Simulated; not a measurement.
Harmonic vibrations of CH₇B₃O (relaxed from a model of B3H7(CO), whose bonding it doesn't keep) by finite differences.

```yaml
crystal:
  periodic: [false, false, false]
  atoms:
    - {symbol: B, position_ang: [-0.648438, -0.679097, 0.717587]}
    - {symbol: B, position_ang: [-0.640863, 0.982907, 0.132520]}
    - {symbol: H, position_ang: [-1.002288, 0.461934, 1.297744]}
    - {symbol: B, position_ang: [0.308802, -0.284034, -0.800619]}
    - {symbol: C, position_ang: [1.776738, -0.139906, -0.393133]}
    - {symbol: O, position_ang: [2.858357, -0.031088, -0.089860]}
    - {symbol: H, position_ang: [0.147909, -1.450812, -1.105189]}
    - {symbol: H, position_ang: [-1.642960, -1.322807, 0.493244]}
    - {symbol: H, position_ang: [0.153792, -1.127639, 1.509165]}
    - {symbol: H, position_ang: [-1.630092, 1.351934, -0.449617]}
    - {symbol: H, position_ang: [0.167197, 1.822177, 0.470568]}
    - {symbol: H, position_ang: [0.151846, 0.416421, -1.782410]}
basis:
  gaussian: {orbitals: def2-SVP}
hamiltonian: {xc: pbe0, dispersion: d4}
scf: {omitted_lower_state_checks: [starts]}
phonons: {temperatures: {t_min: 298.15, t_max: 900, t_step: 200}}
```

```sh
$ dft run in.yaml --threads 4 --pin off --events-out ev --progress --plain --max-ram 3916MiB
```

Output, abridged:

```
Functional definition: PBE0
mean field -5215.63179379 eV, -191.6709331397 hartree, gradient 2.1e-5 eV, S^2 0.000000; 0 other end points of the search recorded, 0 dependent functions left out
mean field -5215.63166632 eV, -191.6709284550 hartree, gradient 7.2e-7 eV, S^2 0.000000; 0 other end points of the search recorded, 0 dependent functions left out
mean field -5215.63170319 eV, -191.6709298102 hartree, gradient 1.2e-6 eV, S^2 0.000000; 0 other end points of the search recorded, 0 dependent functions left out
mean field -5215.63170503 eV, -191.6709298777 hartree, gradient 1.4e-6 eV, S^2 0.000000; 0 other end points of the search recorded, 0 dependent functions left out
mean field -5215.63169142 eV, -191.6709293774 hartree, gradient 1.4e-6 eV, S^2 0.000000; 0 other end points of the search recorded, 0 dependent functions left out
mean field -5215.63171523 eV, -191.6709302526 hartree, gradient 1.2e-6 eV, S^2 0.000000; 0 other end points of the search recorded, 0 dependent functions left out
mean field -5215.63172446 eV, -191.6709305916 hartree, gradient 1.1e-6 eV, S^2 0.000000; 0 other end points of the search recorded, 0 dependent functions left out
mean field -5215.63166626 eV, -191.6709284531 hartree, gradient 7.2e-7 eV, S^2 0.000000; 0 other end points of the search recorded, 0 dependent functions left out
mean field -5215.63170342 eV, -191.6709298187 hartree, gradient 1.2e-6 eV, S^2 0.000000; 0 other end points of the search recorded, 0 dependent functions left out
mean field -5215.63168693 eV, -191.6709292125 hartree, gradient 1.5e-6 eV, S^2 0.000000; 0 other end points of the search recorded, 0 dependent functions left out
mean field -5215.63170507 eV, -191.6709298793 hartree, gradient 1.5e-6 eV, S^2 0.000000; 0 other end points of the search recorded, 0 dependent functions left out
mean field -5215.63172516 eV, -191.6709306175 hartree, gradient 2.2e-6 eV, S^2 0.000000; 0 other end points of the search recorded, 0 dependent functions left out
mean field -5215.63171806 eV, -191.6709303564 hartree, gradient 3.0e-6 eV, S^2 0.000000; 0 other end points of the search recorded, 0 dependent functions left out
mean field -5215.63177291 eV, -191.6709323723 hartree, gradient 1.6e-6 eV, S^2 0.000000; 0 other end points of the search recorded, 0 dependent functions left out
mean field -5215.63178974 eV, -191.6709329909 hartree, gradient 1.9e-6 eV, S^2 0.000000; 0 other end points of the search recorded, 0 dependent functions left out
mean field -5215.63175997 eV, -191.6709318968 hartree, gradient 1.1e-6 eV, S^2 0.000000; 0 other end points of the search recorded, 0 dependent functions left out
mean field -5215.63175822 eV, -191.6709318325 hartree, gradient 1.0e-6 eV, S^2 0.000000; 0 other end points of the search recorded, 0 dependent functions left out
mean field -5215.63176101 eV, -191.6709319350 hartree, gradient 1.1e-6 eV, S^2 0.000000; 0 other end points of the search recorded, 0 dependent functions left out
mean field -5215.63174473 eV, -191.6709313365 hartree, gradient 1.4e-6 eV, S^2 0.000000; 0 other end points of the search recorded, 0 dependent functions left out
mean field -5215.63169600 eV, -191.6709295459 hartree, gradient 1.9e-6 eV, S^2 0.000000; 0 other end points of the search recorded, 0 dependent functions left out
mean field -5215.63170781 eV, -191.6709299799 hartree, gradient 2.5e-6 eV, S^2 0.000000; 0 other end points of the search recorded, 0 dependent functions left out
mean field -5215.63168680 eV, -191.6709292078 hartree, gradient 7.6e-7 eV, S^2 0.000000; 0 other end points of the search recorded, 0 dependent functions left out
mean field -5215.63168362 eV, -191.6709290909 hartree, gradient 2.9e-6 eV, S^2 0.000000; 0 other end points of the search recorded, 0 dependent functions left out
mean field -5215.63170579 eV, -191.6709299056 hartree, gradient 1.1e-6 eV, S^2 0.000000; 0 other end points of the search recorded, 0 dependent functions left out
mean field -5215.63169878 eV, -191.6709296480 hartree, gradient 9.3e-7 eV, S^2 0.000000; 0 other end points of the search recorded, 0 dependent functions left out
mean field -5215.63141347 eV, -191.6709191630 hartree, gradient 1.6e-6 eV, S^2 0.000000; 0 other end points of the search recorded, 0 dependent functions left out
mean field -5215.63134338 eV, -191.6709165872 hartree, gradient 1.9e-6 eV, S^2 0.000000; 0 other end points of the search recorded, 0 dependent functions left out
mean field -5215.63175558 eV, -191.6709317353 hartree, gradient 1.4e-6 eV, S^2 0.000000; 0 other end points of the search recorded, 0 dependent functions left out
mean field -5215.63174996 eV, -191.6709315289 hartree, gradient 1.4e-6 eV, S^2 0.000000; 0 other end points of the search recorded, 0 dependent functions left out
mean field -5215.63172775 eV, -191.6709307127 hartree, gradient 2.1e-6 eV, S^2 0.000000; 0 other end points of the search recorded, 0 dependent functions left out
mean field -5215.63172457 eV, -191.6709305958 hartree, gradient 1.9e-6 eV, S^2 0.000000; 0 other end points of the search recorded, 0 dependent functions left out
mean field -5215.63145089 eV, -191.6709205384 hartree, gradient 1.4e-6 eV, S^2 0.000000; 0 other end points of the search recorded, 0 dependent functions left out
mean field -5215.63139387 eV, -191.6709184428 hartree, gradient 1.5e-6 eV, S^2 0.000000; 0 other end points of the search recorded, 0 dependent functions left out
mean field -5215.63177662 eV, -191.6709325084 hartree, gradient 1.4e-6 eV, S^2 0.000000; 0 other end points of the search recorded, 0 dependent functions left out
mean field -5215.63178850 eV, -191.6709329453 hartree, gradient 1.2e-6 eV, S^2 0.000000; 0 other end points of the search recorded, 0 dependent functions left out
mean field -5215.63175014 eV, -191.6709315355 hartree, gradient 2.0e-6 eV, S^2 0.000000; 0 other end points of the search recorded, 0 dependent functions left out
mean field -5215.63176497 eV, -191.6709320806 hartree, gradient 1.4e-6 eV, S^2 0.000000; 0 other end points of the search recorded, 0 dependent functions left out
mean field -5215.63178374 eV, -191.6709327701 hartree, gradient 2.0e-6 eV, S^2 0.000000; 0 other end points of the search recorded, 0 dependent functions left out
mean field -5215.63178518 eV, -191.6709328231 hartree, gradient 9.7e-7 eV, S^2 0.000000; 0 other end points of the search recorded, 0 dependent functions left out
[...]
mean field -5215.63177644 eV, -191.6709325019 hartree, gradient 1.4e-6 eV, S^2 0.000000; 0 other end points of the search recorded, 0 dependent functions left out
mean field -5215.63175979 eV, -191.6709318903 hartree, gradient 2.4e-6 eV, S^2 0.000000; 0 other end points of the search recorded, 0 dependent functions left out
mean field -5215.63175590 eV, -191.6709317473 hartree, gradient 1.1e-6 eV, S^2 0.000000; 0 other end points of the search recorded, 0 dependent functions left out
mean field -5215.63176917 eV, -191.6709322349 hartree, gradient 2.0e-6 eV, S^2 0.000000; 0 other end points of the search recorded, 0 dependent functions left out
mean field -5215.63178251 eV, -191.6709327251 hartree, gradient 1.7e-6 eV, S^2 0.000000; 0 other end points of the search recorded, 0 dependent functions left out
mean field -5215.63176691 eV, -191.6709321517 hartree, gradient 2.4e-6 eV, S^2 0.000000; 0 other end points of the search recorded, 0 dependent functions left out
mean field -5215.63175152 eV, -191.6709315863 hartree, gradient 1.5e-6 eV, S^2 0.000000; 0 other end points of the search recorded, 0 dependent functions left out
mean field -5215.63173496 eV, -191.6709309776 hartree, gradient 1.1e-6 eV, S^2 0.000000; 0 other end points of the search recorded, 0 dependent functions left out
mean field -5215.63174809 eV, -191.6709314600 hartree, gradient 2.8e-6 eV, S^2 0.000000; 0 other end points of the search recorded, 0 dependent functions left out
mean field -5215.63178721 eV, -191.6709328979 hartree, gradient 1.6e-6 eV, S^2 0.000000; 0 other end points of the search recorded, 0 dependent functions left out
mean field -5215.63177007 eV, -191.6709322679 hartree, gradient 1.8e-6 eV, S^2 0.000000; 0 other end points of the search recorded, 0 dependent functions left out
mean field -5215.63176614 eV, -191.6709321235 hartree, gradient 2.5e-6 eV, S^2 0.000000; 0 other end points of the search recorded, 0 dependent functions left out
mean field -5215.63177333 eV, -191.6709323878 hartree, gradient 2.0e-6 eV, S^2 0.000000; 0 other end points of the search recorded, 0 dependent functions left out
mean field -5215.63175947 eV, -191.6709318785 hartree, gradient 2.5e-6 eV, S^2 0.000000; 0 other end points of the search recorded, 0 dependent functions left out
mean field -5215.63175549 eV, -191.6709317319 hartree, gradient 1.1e-6 eV, S^2 0.000000; 0 other end points of the search recorded, 0 dependent functions left out
mean field -5215.63176572 eV, -191.6709321082 hartree, gradient 2.6e-6 eV, S^2 0.000000; 0 other end points of the search recorded, 0 dependent functions left out
mean field -5215.63174347 eV, -191.6709312902 hartree, gradient 1.4e-6 eV, S^2 0.000000; 0 other end points of the search recorded, 0 dependent functions left out
mean field -5215.63177961 eV, -191.6709326185 hartree, gradient 1.5e-6 eV, S^2 0.000000; 0 other end points of the search recorded, 0 dependent functions left out
mean field -5215.63178221 eV, -191.6709327140 hartree, gradient 1.8e-6 eV, S^2 0.000000; 0 other end points of the search recorded, 0 dependent functions left out
mean field -5215.63178198 eV, -191.6709327055 hartree, gradient 2.0e-6 eV, S^2 0.000000; 0 other end points of the search recorded, 0 dependent functions left out
mean field -5215.63178695 eV, -191.6709328881 hartree, gradient 9.6e-7 eV, S^2 0.000000; 0 other end points of the search recorded, 0 dependent functions left out
mean field -5215.63176832 eV, -191.6709322034 hartree, gradient 2.1e-6 eV, S^2 0.000000; 0 other end points of the search recorded, 0 dependent functions left out
mean field -5215.63176669 eV, -191.6709321435 hartree, gradient 1.5e-6 eV, S^2 0.000000; 0 other end points of the search recorded, 0 dependent functions left out
mean field -5215.63173959 eV, -191.6709311476 hartree, gradient 1.9e-6 eV, S^2 0.000000; 0 other end points of the search recorded, 0 dependent functions left out
mean field -5215.63175248 eV, -191.6709316215 hartree, gradient 2.6e-6 eV, S^2 0.000000; 0 other end points of the search recorded, 0 dependent functions left out
Total energy: -5215.81586004 eV, -191.6776974494 hartree
Atom 0 at    -0.648438    -0.679097     0.717587 Å, force    -0.000706     0.005363    -0.005682 eV/Å
Atom 1 at    -0.640863     0.982907     0.132520 Å, force    -0.000791    -0.008080     0.000075 eV/Å
Atom 2 at    -1.002288     0.461934     1.297744 Å, force    -0.001514    -0.000074     0.002127 eV/Å
Atom 3 at     0.308802    -0.284034    -0.800619 Å, force    -0.000812     0.001641     0.004437 eV/Å
Atom 4 at     1.776738    -0.139906    -0.393133 Å, force     0.006508     0.001967     0.003047 eV/Å
Atom 5 at     2.858357    -0.031088    -0.089860 Å, force    -0.004770    -0.002063    -0.002100 eV/Å
Atom 6 at     0.147909    -1.450812    -1.105189 Å, force    -0.000279     0.000277    -0.001589 eV/Å
Atom 7 at    -1.642960    -1.322807     0.493244 Å, force    -0.000099    -0.000938     0.001366 eV/Å
Atom 8 at     0.153792    -1.127639     1.509165 Å, force     0.001817    -0.000894     0.000893 eV/Å
Atom 9 at    -1.630092     1.351934    -0.449617 Å, force    -0.000170     0.001214    -0.001183 eV/Å
Atom 10 at     0.167197     1.822177     0.470568 Å, force     0.001809     0.001686    -0.001082 eV/Å
Atom 11 at     0.151846     0.416421    -1.782410 Å, force    -0.000994    -0.000098    -0.000309 eV/Å
Dipole moment:     0.487836    -0.049663    -0.131301 e Å
Vibrations: 90.87 133.72 219.75 369.96 471.02 507.39 575.59 618.92 668.27 795.61 819.57 831.14 893.22 899.72 911.96 951.77 980.91 1010.59 1056.91 1149.80 1165.51 1775.75 2084.87 2295.25 2526.36 2542.64 2559.21 2590.32 2650.51 2662.40 cm⁻¹, zero-point energy 2.281899 eV
Checks for a lower state left out: starts
```

Run time 53 s (4 threads of Arm Neoverse V2 on a shared host).
